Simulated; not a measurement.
Species: Ar III. Configuration: [Ne] 3s1.5 3p4 4s0.5 (fractional occupations, a model configuration). Method: Dirac Kohn-Sham, BLYP, spin-unpolarised, spherical densities, point nucleus; open shells are shared between the two j in proportion to 2j + 1; computed with a radial shooting solver on a logarithmic mesh with Libxc functionals.

X-ray form factor f0, the Fourier transform of the density (f0(0) = 16):

sin(theta)/lambda (1/angstrom)  f0 (electrons)
0.05                                    15.634
0.1                                     14.708
0.15                                    13.540
0.2                                     12.346
0.25                                    11.227
0.3                                     10.230
0.4                                      8.682
0.5                                      7.640
0.6                                      6.879
0.8                                      5.606
1                                        4.435
1.25                                     3.243
1.5                                      2.430
2                                        1.620

Run time: the calculation behind this took 0.11 s on one thread (processor not recorded).
